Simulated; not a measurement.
A geometry optimisation was started from the structure below. O4Si4, start arrangement: cube, atoms in the order Si-O-Si-O-Si-O-Si-O.

```xyz
8

Si    -0.8875    -0.8875    -0.8875
O      0.8875    -0.8875    -0.8875
Si     0.8875     0.8875    -0.8875
O     -0.8875     0.8875    -0.8875
Si    -0.8875     0.8875     0.8875
O      0.8875     0.8875     0.8875
Si     0.8875    -0.8875     0.8875
O     -0.8875    -0.8875     0.8875
```
Charge 0, spin multiplicity 1.

**Question.** Does this structure survive relaxation with PBE0/def2-SVP, restricted, and what comes out?

**Answer.** After 6 energy evaluations the energy has fallen by 2.38 eV and the network of the start is kept, and the end is three-dimensional, 12 bonds (4 O with 3 neighbours, 4 Si with 3 neighbours). The end point (Td): minimum.

Final geometry:
Bonds (Å): Si1–O2 1.859, Si1–O4 1.859, Si1–O8 1.859, O2–Si3 1.859, O2–Si7 1.859, Si3–O4 1.859, Si3–O6 1.859, O4–Si5 1.859, Si5–O6 1.859, Si5–O8 1.859, O6–Si7 1.859, Si7–O8 1.859; angles (°): O2–Si1–O4 82.4, O2–Si1–O8 82.4, O4–Si1–O8 82.4, Si1–O2–Si3 97.1, Si1–O2–Si7 97.1, Si3–O2–Si7 97.1, O2–Si3–O4 82.4, O2–Si3–O6 82.4, O4–Si3–O6 82.4, Si1–O4–Si3 97.1, Si1–O4–Si5 97.1, Si3–O4–Si5 97.1, O4–Si5–O6 82.4, O4–Si5–O8 82.4, O6–Si5–O8 82.4, Si3–O6–Si5 97.1, Si3–O6–Si7 97.1, Si5–O6–Si7 97.1, O2–Si7–O6 82.4, O2–Si7–O8 82.4, O6–Si7–O8 82.4, Si1–O8–Si5 97.1, Si1–O8–Si7 97.1, Si5–O8–Si7 97.1.

Another start of this set ends 0.391 eV lower at this level (three-dimensional, 8 bonds (4 O with 2 neighbours, 4 Si with 2 neighbours); D2d). The multiplicity was held at 1; other spin states were not compared, and one may lie lower. Bonds are judged by distance (1.2 times the sum of covalent radii, 1.32 for bridging hydrogen, 1.5 where pieces are held stiffly; atoms across a flat four-ring of two O, N, S or halogen bridges, and doubly bridged s-block atoms, are not joined).
